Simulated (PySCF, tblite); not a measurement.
Species: C₄H₁₄GaNOSi.
SMILES: `[SiH3][NH][GaH2-][O+]1CCCC1`

Jobs on this species (22 atoms, 98 electrons) with PySCF (density fitting) and tblite. Hardware of each: Arm Neoverse N1, one thread, on a shared host. Times come from a shared host and carry two figures at best.

```json
{"level and settings": "wB97X-D/pcSseg-1", "work": "shieldings, ring-centre shieldings", "basis functions": "237", "SCF cycles": "?", "wall time": "?"}
{"level and settings": "GFN2-xTB", "work": "L-BFGS relaxation", "basis functions": "–", "SCF cycles": "–", "wall time": "–"}
{"level and settings": "CAM-B3LYP/def2-SVPD", "work": "10 singlets by full TDDFT, 4 Tamm–Dancoff triplets, polarisability, ΔSCF ions, density and orbital grids written", "basis functions": "297", "SCF cycles": "?", "wall time": "?"}
{"level and settings": "PBE0/pcSseg-1, IEF-PCM acetonitrile", "work": "shieldings, ring-centre shieldings, charges and field gradients", "basis functions": "237", "SCF cycles": "12", "wall time": "89 s"}
{"level and settings": "GFN2-xTB", "work": "Hessian by finite differences", "basis functions": "–", "SCF cycles": "–", "wall time": "–"}
{"level and settings": "PBE0/pcSseg-1, IEF-PCM methanol", "work": "shieldings, ring-centre shieldings", "basis functions": "237", "SCF cycles": "12", "wall time": "82 s"}
{"level and settings": "PBE0/pcSseg-1", "work": "shieldings, ring-centre shieldings, charges and field gradients, density and orbital grids written", "basis functions": "237", "SCF cycles": "12", "wall time": "1.9 min"}
{"level and settings": "PBE0-D3(BJ)/def2-SVP, grid level 1", "work": "geometry optimisation from a GFN2-xTB start shaken at random", "basis functions": "204", "SCF cycles": "95", "wall time": "10 min"}
```

Fill in the missing figures.

- wB97X-D/pcSseg-1; shieldings, ring-centre shieldings: 1.8 min, 12 SCF cycles
- CAM-B3LYP/def2-SVPD; 10 singlets by full TDDFT, 4 Tamm–Dancoff triplets, polarisability, ΔSCF ions, density and orbital grids written: 12 min, 11 SCF cycles
